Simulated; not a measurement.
Cartesian coordinates in Å:
```
B 0.726 0.800 -0.368
C 0.576 0.366 1.118
Si -0.372 -1.005 0.179
C -0.586 0.400 -1.101
H 1.785 0.888 -0.921
H -0.244 0.835 1.672
H 1.440 0.209 1.756
H 0.425 -2.177 -0.256
H -1.627 -1.460 0.829
H -0.621 0.271 -2.178
H -1.502 0.873 -0.731
```

The species carries charge 0 and has multiplicity 1.

List the CAM-B3LYP/def2-TZVPP orbital energies in eV (the Gaussian-basis code of the program). (An estimate is asked.)

Computed: Occupied: -1801.19, -278.12, -278.12, -185.36, -145.75, -101.08, -101.07, -101.06, -22.63, -20.06, -15.87, -15.07, -14.12, -12.63, -12.03, -10.93, -10.82, -9.39, -9.29. Lowest empty: 0.14, 1.29, 1.85, 2.38, 2.60, 3.20, 3.31, 3.76.
